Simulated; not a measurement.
Reactions of `CC(S)=CO`.

Calculated with an electronic-structure code (gas phase, PBE0-D4/def2-TZVP geometries, no zero-point term in ΔE). CCSD(T)/CBS adds triple-zeta CCSD(T) − MP2 to the extrapolated MP2 energy (def2 sets, frozen cores). This one scheme is used for every species, atoms too. Double bonds are as drawn, so ΔE can hold a change between cis and trans. Functionals use def2-TZVPP. No spin–orbit coupling; open shells (•) take unrestricted orbitals. Spin–orbit coupling would lower the free atoms: a little for C, O, S. For Se outer-core shells are correlated without core-valence functions, so the limit isn't a true one: a few kJ/mol of doubt a bond, and 10 to 20 or more in all where bonds break to atoms. Scalar relativity is left out up to krypton. One conformer a species, not always the lowest.

```tsv
reaction	PBE-D4 (kcal/mol)	PBE0-D4 (kcal/mol)	B2PLYP (kcal/mol)
`C/C(S)=C/O` + H₂Se → `C/C(S)=C\[SeH]` + H₂O	-4.3	-4.3	-4.2
`C/C(S)=C/O` → 3 C• + 6 H• + O• + S•	1054.8	1031.5	1012.0
`C/C(S)=C/O` + H₂ → `C/C=C/O` + H₂S	-11.4	-13.1	-14.9
`C/C(S)=C/O` + HCl → `O/C=C(/S)Cl` + CH₄	0.7	2.3	2.4
`C/C(S)=C/O` + H–F → `C/C(F)=C\O` + H₂S	9.9	10.3	9.2
`C/C(S)=C/O` + NH₃ → `C/C(S)=C/N` + H₂O	-5.9	-6.3	-5.3
```

(1) Give the CCSD(T)/CBS values in the same order. (Best estimate.)

Largest T1 diagnostic: 0.013, for `O/C=C(/S)Cl`.

Results:

(1) The calculation gave: -6.7, 1023.3, -13.3, 3.9, 12.6, -5.8 kcal/mol.

Wall-clock times of runs on species here (2 to 12 atoms): PBE0-D4/def2-TZVPP single point (14 runs), 0.05 to 3 s each; PBE0-D4/def2-TZVP relaxation (14 runs), 0.15 to 30 s each. They ran on 2 to 4 threads of various AMD EPYC, Arm Neoverse and Intel Xeon processors (where recorded). Some hosts were shared, so the times are rough. The program was a development build.
